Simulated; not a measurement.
# Nudged elastic band run: CH₅AlF₂

input.yaml

```yaml
crystal:
  periodic: [false, false, false]
  atoms:
    - { symbol: Al, position_ang: [0.055328, -0.070219, 0.275684] }
    - { symbol: C, position_ang: [0.034721, 0.188397, 2.220016] }
    - { symbol: H, position_ang: [-0.891962, -0.156447, 2.715966] }
    - { symbol: H, position_ang: [0.891754, -0.279046, 2.736945] }
    - { symbol: H, position_ang: [0.0989, 1.266244, 2.455188] }
    - { symbol: H, position_ang: [1.36728, -0.009855, -0.607771] }
    - { symbol: F, position_ang: [-1.397715, 0.206373, -0.518886] }
    - { symbol: F, position_ang: [-0.207458, -2.106617, 0.492517] }
    - { symbol: H, position_ang: [-0.493749, -2.19853, 1.380542] }
basis:
  gaussian: { orbitals: def2-SVP }
hamiltonian:
  xc: r2scan
neb:
  order_check: false
  images: 2
  f_tol: 0.05
  max_iterations: 60
  climbing: true
  final_atoms:
    - { symbol: Al, position_ang: [-0.02523234, -0.51305178, -0.16825323] }
    - { symbol: C, position_ang: [-0.05190932, -0.19391024, 2.43246741] }
    - { symbol: H, position_ang: [-1.00401256, -0.02635076, 2.95096222] }
    - { symbol: H, position_ang: [0.7823369, -0.26169276, 3.14139353] }
    - { symbol: H, position_ang: [0.133147, 0.67644259, 1.78231315] }
    - { symbol: H, position_ang: [1.37036122, 0.12023153, -0.48827618] }
    - { symbol: F, position_ang: [-1.42379804, 0.377556, -0.30562086] }
    - { symbol: F, position_ang: [-0.20280433, -2.17239594, -0.10758033] }
    - { symbol: H, position_ang: [-0.12098952, -1.16652864, 1.91279528] }
  initial_path:
    images:
      - { positions_ang: [[0.055328, -0.070219, 0.275684], [0.034721, 0.188397, 2.220016], [-0.891962, -0.156447, 2.715966], [0.891754, -0.279046, 2.736945], [0.0989, 1.266244, 2.455188], [1.36728, -0.009855, -0.607771], [-1.397715, 0.206373, -0.518886], [-0.207458, -2.106617, 0.492517], [-0.493749, -2.19853, 1.380542]] }
      - { positions_ang: [[0.01961955, -0.03392938, 0.08904286], [0.00812034, 0.07235731, 2.2836829], [-0.96675986, -0.24920882, 2.69671047], [0.80740446, -0.55141869, 2.71062858], [0.17967444, 1.11584032, 2.60066086], [1.35914243, -0.01554217, -0.72276464], [-1.43868905, 0.04551866, -0.74194758], [-0.23225675, -1.95558604, 0.5953374], [-0.27915655, -1.58773118, 1.63885016]] }
      - { positions_ang: [[-0.0072339, -0.18154031, -0.05893621], [-0.02075644, -0.05507844, 2.35450003], [-1.00411004, -0.20584341, 2.77504254], [0.77093209, -0.54563427, 2.84544476], [0.1910901, 0.91923985, 2.37636925], [1.36016951, 0.02782, -0.68293303], [-1.4473834, 0.10257966, -0.6708592], [-0.23070553, -1.97751235, 0.39530495], [-0.15490339, -1.24373073, 1.81626792]] }
      - { positions_ang: [[-0.02523234, -0.51305178, -0.16825323], [-0.05190932, -0.19391024, 2.43246741], [-1.00401256, -0.02635076, 2.95096222], [0.7823369, -0.26169276, 3.14139353], [0.133147, 0.67644259, 1.78231315], [1.37036122, 0.12023153, -0.48827618], [-1.42379804, 0.377556, -0.30562086], [-0.20280433, -2.17239594, -0.10758033], [-0.12098952, -1.16652864, 1.91279528]] }
```

Run as:

```bash
$ dft run input.yaml --threads 2 --pin off --max-ram 3072MiB --backend cpu --events-out ev --progress --plain --runs-dir out
```

Output, in part (warnings, iteration lines, the closing report on the highest movable image, with atoms numbered from 0):

```
NEB end point (image 0): max|allowed force component| = 2.396e-2 eV/Å (the criterion of neb.relax_end_points is 1.000e-2)
NEB end point (image 3): max|allowed force component| = 2.894e-2 eV/Å (the criterion of neb.relax_end_points is 1.000e-2)
NEB iter   1: max|band force component| = 6.458e0 eV/Å  barrier→ = 0.9873 eV  barrier← = 2.5919 eV  Δτ_max = 0.2000 Å  (103 SCF iters)
NEB iter   2: max|band force component| = 3.003e0 eV/Å  barrier→ = 0.1760 eV  barrier← = 1.7806 eV  Δτ_max = 0.2000 Å  (68 SCF iters)
NEB iter   3: max|band force component| = 9.239e-1 eV/Å  barrier→ = 0.1316 eV  barrier← = 1.7363 eV  Δτ_max = 0.0992 Å  (62 SCF iters)
NEB iter   4: max|band force component| = 2.552e-1 eV/Å  barrier→ = 0.0798 eV  barrier← = 1.6845 eV  CI = image 1  Δτ_max = 0.0443 Å  (58 SCF iters)
NEB iter   5: max|band force component| = 1.244e-1 eV/Å  barrier→ = 0.0802 eV  barrier← = 1.6849 eV  CI = image 1  Δτ_max = 0.0322 Å  (55 SCF iters)
NEB iter   6: max|band force component| = 8.159e-2 eV/Å  barrier→ = 0.0786 eV  barrier← = 1.6833 eV  CI = image 1  Δτ_max = 0.0220 Å  (57 SCF iters)
NEB iter   7: max|band force component| = 2.999e-2 eV/Å  barrier→ = 0.0775 eV  barrier← = 1.6821 eV  CI = image 1  Δτ_max = 0.0000 Å  (111 SCF iters)
Total energy: -13140.56988095 eV, -482.9070361267 hartree
Atom 0 at     0.021547    -0.182739     0.185980 Å, force     0.026303     0.006285     0.004454 eV/Å
Atom 1 at    -0.013945    -0.042349     2.204209 Å, force     0.016815     0.022273    -0.001332 eV/Å
Atom 2 at    -0.928142    -0.262877     2.783316 Å, force    -0.002523    -0.004165     0.006800 eV/Å
Atom 3 at     0.859798    -0.381648     2.786640 Å, force     0.001190     0.000037    -0.011293 eV/Å
Atom 4 at     0.050890     1.064503     2.233172 Å, force    -0.019215    -0.000672     0.001334 eV/Å
Atom 5 at     1.382345     0.005527    -0.581922 Å, force     0.001060    -0.000927    -0.003430 eV/Å
Atom 6 at    -1.403202     0.297217    -0.543286 Å, force    -0.003238    -0.002654     0.002384 eV/Å
Atom 7 at    -0.267197    -2.083643     0.601291 Å, force    -0.010664     0.011929     0.006443 eV/Å
Atom 8 at    -0.244996    -1.573690     1.480801 Å, force    -0.009728    -0.032106    -0.005361 eV/Å
Dipole moment:     0.184656    -0.117534     0.527269 e Å
```

The run converged. Neighbouring images differ by up to 1.2 eV, so the band resolves the path poorly. The order of the stationary point at the top wasn't checked. Another band between the same ends, with other settings, climbed to 0.042 eV only, so this may not be the lowest route. So few images can step over the top or miss a turn of the path. The orbitals stay closed-shell, which can raise the energy where a bond breaks towards radicals; this wasn't checked here.

Final band (atoms are numbered from 1 in the order of the input):

| image | path coordinate (Å) | energy (kcal/mol) | Al1–C2 (Å) | F8–H9 (Å) | C2–H9 (Å) |
| --- | --- | --- | --- | --- | --- |
| 0 | 0.00 | 0.0 | 1.96 | 0.94 | 2.58 |
| 1 | 0.83 | 1.8 | 2.02 | 1.02 | 1.71 |
| 2 | 1.59 | -26.5 | 2.33 | 1.67 | 1.15 |
| 3 | 2.34 | -37.0 | 2.62 | 2.26 | 1.10 |

The run took 18 s on 2 threads of Intel(R) Xeon(R) 6975P-C (Granite Rapids) (shared host), peak memory 0.15 GiB.
